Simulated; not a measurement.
Reactions of F2H2O2Si (`O[Si](O)(F)F`).

Computed with an electronic-structure code on PBE0-D4/def2-TZVP structures; ΔE is electronic, products minus reactants. CCSD(T)/CBS is the MP2 limit (def2-TZVPP, def2-QZVPP) plus CCSD(T) − MP2 in def2-TZVPP, frozen cores. This one scheme is used for every species, atoms too. Functionals use def2-TZVPP. No spin–orbit coupling; open shells (•) take unrestricted orbitals. Spin–orbit coupling would lower the free atoms: a little for Cl. One conformer a species, not always the lowest.

```json
{"reaction": "`O[Si](O)(F)F` + `C[SiH2]N` → `O[SiH](F)F` + `N[SiH2]CO`", "CCSD(T)/CBS(def2) (kJ/mol)": "?"}
{"reaction": "`O[Si](O)(F)F` + Cl• → `[O][Si](O)(F)F`• + HCl", "CCSD(T)/CBS(def2) (kJ/mol)": "103"}
{"reaction": "`O[Si](O)(F)F` + `C=C[SiH3]` → `C=C[SiH2][Si](O)(O)F` + H–F", "CCSD(T)/CBS(def2) (kJ/mol)": "164"}
{"reaction": "`O[Si](O)(F)F` + `O[SiH3]` → `O[SiH2][Si](O)(F)F` + H₂O", "CCSD(T)/CBS(def2) (kJ/mol)": "130"}
{"reaction": "`O[Si](O)(F)F` + NH₃ → `N[Si](O)(O)F` + H–F", "CCSD(T)/CBS(def2) (kJ/mol)": "80"}
```

**Question.** Fill in the missing values. (Best estimate.)

**Answer.** Computed: `O[Si](O)(F)F` + `C[SiH2]N` → `O[SiH](F)F` + `N[SiH2]CO`: +223.9 kJ/mol.

Largest T1 diagnostic: 0.014, for `[O][Si](O)(F)F`•.

Wall times of runs on species here (2 to 11 atoms): CCSD(T)/def2-QZVPP single point (4 runs), 0.75 to 10 s each on 2 threads; PBE0-D4/def2-TZVP vibrational analysis (12 runs), 0.8 s to 3.1 min each on 2 to 4 threads. They ran on various AMD EPYC, Arm Neoverse and Intel Xeon processors (where recorded). Some hosts were shared, so the times are rough. The program was a development build.
